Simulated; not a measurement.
All-electron atom: Ac79+ in [Ne] (the NIST ground configuration).

Calculated with a radial shooting solver on a logarithmic mesh with Libxc functionals: Dirac Kohn-Sham, LB94 model potential, spin-unpolarised, spherical densities, finite nucleus; Fermi nuclear charge, rms radius 5.6697 fm.

Energy parts (Ry):
kinetic: 42693.5133
electron-nucleus: -78052.5296
Hartree: 2073.0073
(The LB94 potential has no energy functional, so no total or exchange-correlation energy is given.)

Orbitals (lengths in bohr, moments of r in powers of bohr; <r^-3> diverges for s and p1/2; r(max) is where P^2 peaks):
orbital,occ.,eigenvalue (Ry),<r^4>,r(max),<r^-3>,<r>,small-component weight
1s1/2,2,-8467.599,2.311e-07,0.008606,-,0.01430,1.18e-01
2s1/2,2,-2015.245,0.00002997,0.05065,-,0.05860,2.83e-02
2p1/2,2,-1972.642,0.00001706,0.03629,-,0.04751,2.84e-02
2p3/2,4,-1724.479,0.00003001,0.04473,32610,0.05699,2.45e-02

The highest occupied level is 2p3/2 at -23463 eV. Summed over all electrons, <r^2> = 0.03028 bohr^2, which gives a Langevin (diamagnetic) susceptibility term of -0.024 x 10^-6 cm^3/mol. The electron density at the nucleus is 4.646e+06 e/bohr^3.

Time and hardware: the calculation behind this took 0.04 s of wall time on one thread (processor not recorded).
